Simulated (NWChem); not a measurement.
```csv
,SMILES,formula,geometry optimised at
A,PBOC,CH6BOP,PBE-D3(BJ)/def2-SVP
B,[Zn]([OH])[NH2],ZnNH3O,PBE0/def2-SVP
C,OBCl,BH2OCl,PBE-D3(BJ)/def2-SVP
D,Cl[SiH2]N,SiNH4Cl,B3LYP/6-31G* (spherical d)
```

Q: Rank by dipole moment, lowest first, as NWChem gives it at BLYP/def2-SVP. Flexible species stand in one conformer each, which need not be the lowest.

A: C (1.40 D), A (1.79 D), D (2.09 D), B (2.51 D)
